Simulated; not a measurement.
Species: Fr78+. Configuration: [He] 2s2 2p5. Method: Dirac Kohn-Sham, BLYP, spin-unpolarised, spherical densities, finite nucleus; open shells fill j = l - 1/2 first; Fermi nuclear charge, rms radius 5.6951 fm; computed with a radial shooting solver on a logarithmic mesh with Libxc functionals.

Normalised radial functions P(r) = r R(r) (large component), r in bohr:

```
   r/bohr * 1s1/2, o 2p3/2 (the largest magnitude, 6.82, reaches the edge; | marks zero, & curves that meet)
 0.001013 o                   *
 0.001115 o                     *
 0.001227 o                      *
  0.00134 o                       *
 0.001475 o                         *
 0.001624 o                           *
 0.001773 o                            *
 0.001952 |o                             *
 0.002148 |o                               *
 0.002346 |o                                 *
 0.002582 |o                                  *
 0.002842 |o                                    *
 0.003129 |o                                      *
 0.003417 |o                                        *
 0.003761 | o                                         *
  0.00414 | o                                           *
 0.004521 | o                                             *
 0.004976 |  o                                             *
 0.005477 |  o                                               *
 0.005981 |   o                                               *
 0.006584 |   o                                                *
 0.007247 |    o                                                *
 0.007978 |     o                                                *
 0.008711 |      o                                               *
 0.009589 |       o                                              *
  0.01056 |        o                                            *
  0.01153 |         o                                           *
  0.01269 |          o                                        *
  0.01397 |            o                                    *
  0.01525 |             o                                 *
  0.01679 |               o                             *
  0.01848 |                 o                       *
  0.02034 |                   o                  *
  0.02221 |                     o            *
  0.02445 |                       o      *
  0.02691 |                         o*
  0.02939 |                       *   o
  0.03235 |                   *        o
  0.03561 |               *              o
  0.03889 |            *                  o
   0.0428 |         *                     o
  0.04712 |      *                        o
  0.05186 |    *                          o
  0.05664 |   *                          o
  0.06234 |  *                         o
  0.06862 | *                        o
  0.07494 |*                       o
  0.08249 |*                    o
   0.0908 *                  o
  0.09915 *               o
   0.1091 *           o
   0.1201 *         o
   0.1322 *      o
   0.1444 *    o
    0.159 *  o
    0.175 * o
   0.1911 *o
   0.2103 *o
```

1s1/2: eigenvalue -109416 eV, 0 radial nodes, <r> = 0.0148 bohr, 90 % of the charge inside 0.0272 bohr. 2p3/2: eigenvalue -22586 eV, 0 radial nodes, <r> = 0.0581 bohr, 90 % of the charge inside 0.0941 bohr.

The calculation behind this took 0.05 s of wall time on one thread (processor not recorded).
